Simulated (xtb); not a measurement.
Cl₂Pb (SMILES [Cl][Pb][Cl]), singlet, from a rough starting geometry (GFN-xTB shapes and energies of metal compounds can be far from the true ones).

The xtb input:
```
$ xtb mol.xyz --gfn 2 --opt vtight --json

# file mol.xyz
3

Pb     0.00786875    -0.01893436     1.08340280
Cl     1.28445079     1.46497378    -0.51919570
Cl    -1.27758513    -1.37638441    -0.52719608
```

Problem. What does this run give for the total energy at the end of the optimisation, dipole moment?

Solution. 
The total energy at the end of the optimisation is -11.4939 Eh and the dipole moment comes out as 6.13 D.
